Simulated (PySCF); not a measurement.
Input of a response calculation (the driver script's job line, then coordinates in Å):

```
{"job": {"kind": "uv", "xc": "wB97X-D", "basis": "def2-SVPD", "ip": false, "nstates": 10}, "charge": 0, "multiplicity": 1}
Au     0.841484     1.405783    -1.698273
S      1.035808     1.657091     0.729709
P      0.010023    -0.007649     1.134780
C      0.772223    -1.512618     0.473707
C     -0.101634    -0.243241     2.929439
C     -1.694755     0.013033     0.521765
H      0.202650    -2.405690     0.772002
H      1.801901    -1.576188     0.852268
H      0.808103    -1.423975    -0.621795
H     -0.660263    -1.159340     3.171958
H      0.914744    -0.306297     3.342888
H     -0.605597     0.628293     3.370424
H     -1.661747     0.104533    -0.573893
H     -2.204764     0.895847     0.931693
H     -2.227326    -0.904403     0.814801
C      0.694441     1.226578    -3.724551
H     -0.356616     1.143131    -4.046261
H      1.239589     0.340701    -4.089488
H      1.129006     2.117860    -4.206553
```

Level of theory: TDDFT wB97X-D/def2-SVPD, vertical, gas phase, core orbitals frozen in the response, def2 core potentials past Kr in PySCF. Job line and output are in the format of a driver script around the code.

Task: Give the output.

Result: 
```
coarse grid: 72048 points
cycle   1  E = -1033.5136547216  dE = -1.032e+01  |g| = 2.014e+00  |ddm| = 1.309e+01
cycle   2  E = -1004.9593712303  dE =  2.855e+01  |g| = 6.097e+00  |ddm| = 1.053e+02
cycle   3  E = -1034.1208904681  dE = -2.916e+01  |g| = 1.259e+00  |ddm| = 1.058e+02
cycle   4  E = -1034.5344966463  dE = -4.136e-01  |g| = 6.565e-01  |ddm| = 2.356e+00
cycle   5  E = -1034.6617438186  dE = -1.272e-01  |g| = 1.171e-01  |ddm| = 1.595e+00
cycle   6  E = -1034.6651554071  dE = -3.412e-03  |g| = 5.026e-02  |ddm| = 4.394e-01
cycle   7  E = -1034.6658232065  dE = -6.678e-04  |g| = 1.033e-02  |ddm| = 1.060e-01
cycle   8  E = -1034.6658689961  dE = -4.579e-05  |g| = 5.141e-03  |ddm| = 4.379e-02
cycle   9  E = -1034.6658769578  dE = -7.962e-06  |g| = 1.138e-03  |ddm| = 1.795e-02
final grid: 148560 points
cycle  10  E = -1034.6602811126  dE = -1.559e-05  |g| = 1.326e-03  |ddm| = 4.888e-02
cycle  11  E = -1034.6602814359  dE = -3.233e-07  |g| = 1.017e-03  |ddm| = 5.696e-03
cycle  12  E = -1034.6602816702  dE = -2.343e-07  |g| = 2.590e-04  |ddm| = 1.978e-03
cycle  13  E = -1034.6602816904  dE = -2.027e-08  |g| = 8.674e-05  |ddm| = 1.133e-03
cycle  14  E = -1034.6602816929  dE = -2.449e-09  |g| = 1.958e-05  |ddm| = 2.467e-04
cycle  15  E = -1034.6602816931  dE = -2.337e-10  |g| = 9.026e-06  |ddm| = 1.513e-04
converged SCF energy = -1034.6602816931

Static polarisability (au): isotropic 131.714, principal 108.581 119.544 167.017

Singlet excitations
state   eV       nm        f      main configurations
  1   5.6281    220.3   0.01410   H-1->L+1 0.63, H-1->L 0.11, H->L+1 0.10
  2   5.6339    220.1   0.06645   H->L+1 0.46, H->L 0.21, H-1->L+1 0.13
  3   6.0697    204.3   0.07543   H->L+6 0.35, H->L 0.24, H->L+1 0.13
  4   6.1269    202.4   0.00075   H-1->L+2 0.27, H-1->L 0.25, H->L+3 0.14
  5   6.1511    201.6   0.11109   H->L+3 0.42, H-1->L 0.17
  6   6.2072    199.7   0.00169   H-1->L+2 0.46, H-1->L+6 0.16, H-1->L 0.12
  7   6.3076    196.6   0.00572   H->L+2 0.45, H->L+1 0.20, H-2->L+1 0.09
  8   6.4061    193.5   0.00190   H-2->L+1 0.47, H-1->L+3 0.14, H->L+2 0.08
  9   6.5681    188.8   0.02621   H-1->L+3 0.28, H-2->L+1 0.18, H-1->L+4 0.16
 10   6.6665    186.0   0.02298   H-4->L+1 0.41, H-4->L 0.21

Triplet excitations (Tamm-Dancoff, eV): 5.2371 5.2484 5.6034 5.7581
```

Isolated species at its PBE0-D3(BJ)/def2-SVP geometry, gas phase. Atoms past krypton carry effective core potentials; spin–orbit coupling is left out.

The species is Au(SPMe3)Me, `[CH3][Au]<-[S-][P+](C)(C)C`.

The SCF starts on a coarse grid; the energy jumps when the final grid takes over, and dE counts afresh there. H and L stand for HOMO and LUMO.

wB97X-D is run here without its empirical dispersion term; that term would change no orbital, density or response property at a fixed geometry.

Time and hardware: the TDDFT wB97X-D/def2-SVPD run behind this (19 atoms in its input) needed 4.5 min (wall time) on one thread of Intel Xeon at 2.5 GHz, with a peak memory of 1.5 GiB. The host was shared, so the time is rough.
